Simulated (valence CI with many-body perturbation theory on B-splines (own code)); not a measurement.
The numbers below are computed, except where a source is named.
A CI+MBPT run for Cm64+

The program does CI of the valence electrons with many-body perturbation theory for a frozen closed Dirac-Fock core.

Command, and the settings that its task file holds:

```sh
python run_cv.py task.json out
```

```
atom Cm  Z=96  mass_number=247  rms_radius_fm=5.8153
core [Ar] 3d10
valence 4s4
avg = 1
basis = S
breit = 1
cap = 10000
capref = 1200
cscale = 1
de = 0.0
dress = 0
eps = 2e-08
extrap = 1
h = 0.27
hh = 1
l2 = 3
lcore = 6
maxit = 60
n2 = 5
natural = 1
nlev = 21
nno = [3, 3, 3, 2, 1]
nroot = 26
nsp = [3, 3, 2, 1, 0]
pt2 = 1
qed = 1
rpa = 1
s1 = 1
s2 = 1
s3 = 1
screen = 1
tol = 2e-05
whole = 1
```

Question: What became of the run, and why?

Answer: It gave no result: a shell was given more electrons than it holds. The program said: "a valence shell holds more than 4l+2 electrons".
